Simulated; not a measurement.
Problem. These are the eigenvalues of the occupied orbitals of an atom or ion with whole-number occupations (eV). All-electron calculation, Dirac Kohn-Sham, PBE, spin-unpolarised, spherical densities, finite nucleus; Fermi nuclear charge, rms radius of each element as measured or else 0.836 A^(1/3) + 0.57 fm. Program: a radial shooting solver on a logarithmic mesh with Libxc functionals.

1s1/2: -131704.7
2s1/2: -25109.86
2p1/2: -24290.27
2p3/2: -19294.17
3s1/2: -6448.597
3p1/2: -6067.163
3p3/2: -4900.082
3d3/2: -4294.921
3d5/2: -4065.568
4s1/2: -1696.363
4p1/2: -1520.104
4p3/2: -1207.771
4d3/2: -927.5073
4d5/2: -871.1641
4f5/2: -502.0312
4f7/2: -486.7030
5s1/2: -388.7080
5p1/2: -317.2834
5p3/2: -238.8134
5d3/2: -133.9032
5d5/2: -122.2308
6s1/2: -60.3361
6p1/2: -39.4743
6p3/2: -27.4090
5f5/2: -10.5512
7s1/2: -9.2236
5f7/2: -9.1033

Which element is it, and in what charge state? The configuration may be excited. Open shells, if any, fill j = l - 1/2 first.

Solution. Z = 97, berkelium, charge +1: Bk+ in [Rn] 5f9 7s1. The list shows which subshells hold electrons but not how many an open one holds; the 1s level, -4840.1 hartree, gives Z - s = 98.4 by -(Z - s)^2/2, which with screening and relativity narrows Z to a few neighbours, and the depths of the outer levels then fix element, charge and occupations together.

Cost: the run behind this needed 0.22 s (wall time) on one thread of Intel Xeon Platinum 8488C. The host was shared with other jobs, which can slow a run.
